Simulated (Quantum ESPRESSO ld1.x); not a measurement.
Species: No+. Configuration: [Xe] 4f14 5d10 5f14 6s1 6p6 7s1 6d1 (not the ground configuration). Method: Dirac Kohn-Sham, Engel-Vosko exchange with Perdew-Wang LDA correlation, spin-unpolarised, spherical densities, point nucleus; open shells are shared between the two j in proportion to 2j + 1; computed with ld1.x of Quantum ESPRESSO 7.5.

Normalised radial functions P(r) = r R(r) (large component), r in bohr:

| r | 6f7/2 |
|---|---|
| 0.001403 | 0.0000 |
| 0.001979 | 0.0000 |
| 0.002814 | 0.0000 |
| 0.004002 | 0.0000 |
| 0.005645 | 0.0000 |
| 0.008027 | 0.0000 |
| 0.01141 | 0.0000 |
| 0.0161 | 0.0001 |
| 0.02289 | 0.0002 |
| 0.03229 | 0.0006 |
| 0.04591 | 0.0017 |
| 0.06529 | 0.0044 |
| 0.09209 | 0.0097 |
| 0.1309 | 0.0176 |
| 0.1862 | 0.0235 |
| 0.2626 | 0.0183 |
| 0.3734 | -0.0033 |
| 0.5268 | -0.0303 |
| 0.749 | -0.0428 |
| 1.065 | -0.0317 |
| 1.502 | -0.0053 |
| 2.136 | 0.0345 |
| 3.013 | 0.0972 |
| 4.285 | 0.2063 |
| 6.092 | 0.3522 |
| 8.594 | 0.3620 |
| 12.22 | 0.2251 |
| 17.37 | 0.0891 |
| 24.51 | 0.0198 |

6f7/2 (empty): eigenvalue -1.480 eV, 2 radial nodes at r = 0.358, 1.59 bohr, <r> = 8.86 bohr, 90 % of the charge inside 13.2 bohr.

Cost: the run behind this needed 1.4 s (wall time) on one thread (processor not recorded).
